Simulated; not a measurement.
Gas-phase electronic energies from the program, PBE0-D4/def2-TZVP geometries. CCSD(T)/CBS is the MP2 limit (def2-TZVPP, def2-QZVPP) plus CCSD(T) − MP2 in def2-TZVPP, frozen cores. Functionals use def2-TZVPP. For Br outer-core shells are correlated without core-valence functions, which leaves a few kJ/mol of doubt a bond. Scalar relativity is left out up to krypton. One conformer a species, not always the lowest.

`OCBBr` + `[F][Al]([F])[SiH3]` → `OCB[SiH3]` + `[F][Al]([F])[Br]`  (redistribution)

| species | ωB97M-V energy (Eh) |
| --- | --- |
| `OCBBr` | -2714.61337 |
| `[F][Al]([F])[SiH3]` | -733.57845 |
| `OCB[SiH3]` | -431.80626 |
| `[F][Al]([F])[Br]` | -3016.39528 |

(1) Work out ΔE.

Largest T1 diagnostic among the species: 0.014.

Results:

(1) ΔE = (-431.80626) + (-3016.39528) − (-2714.61337) − (-733.57845) = -0.00972 Eh = -25.5 kJ/mol. CCSD(T)/CBS gives -24.5 kJ/mol.

Leaving LDA and LC-ωPBE aside and taking each functional with its dispersion term where it has one, the values, not all of them listed here, spread over 20.2 kJ/mol, from BHLYP-D4 to PBE-D4. LDA lies +7.3 kJ/mol from PBE without D4. From BLYP to BHLYP (50 % exact exchange), in def2-TZVPP and without D4, ΔE moves by −12.7 kJ/mol.

Wall-clock times of runs on species here (4 to 11 atoms): PBE-D4/def2-TZVPP single point (4 runs), 1.6 to 3.6 s each; PBE0-D4/def2-TZVP vibrational analysis (4 runs), 28 s to 3.1 min each. They ran on 2 threads of Arm Neoverse V1 (where recorded). Some hosts were shared, so the times are rough. The program was a development build.
